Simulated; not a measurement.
Coupled-cluster diagnostics for the cluster GeC₄⁺.

Geometry of the doublet (B3LYP-D4/def2-SVP):

```xyz
5

Ge   -1.613   -0.132   -1.902
C     0.969   -0.154    0.012
C     1.149   -0.021    1.415
C    -0.371   -0.020   -0.441
C    -0.135    0.327    0.916
```

Correlated methods freeze 13 core orbitals; core or outer-core shells of Ge are correlated, in sets that lack core-valence functions. Another isomer (doublet) lies 1.46 eV lower at PBE0-D4/def2-TZVP; other spin states weren't run for this one.

Question: Estimate the CCSD(T) correlation energy, the shares of MP2 and (T), T1 and the reference's ⟨S²⟩ for: charge 1, doublet, own geometry in def2-TZVPP; and the rough time on 4 threads of Intel Xeon 6975P-C on a shared host.

Answer: 
```csv
state,basis,correlation (eV),MP2 share (%),(T) share (%),T1,⟨S²⟩ (pure),wall time,remarks
"charge 1, doublet, own geometry",def2-TZVPP,-21.877,92.6,6.0,0.030,0.96 (0.75),46 s,spin-contaminated
```
Customary marks for T1 are 0.02 (closed shells), 0.045 (open shells) and about 0.05 (3d metals). T1 exceeds 0.02 in 1 of 1 rows and 0.045 in 0; the higher it lies, the less the single-reference result can be trusted.
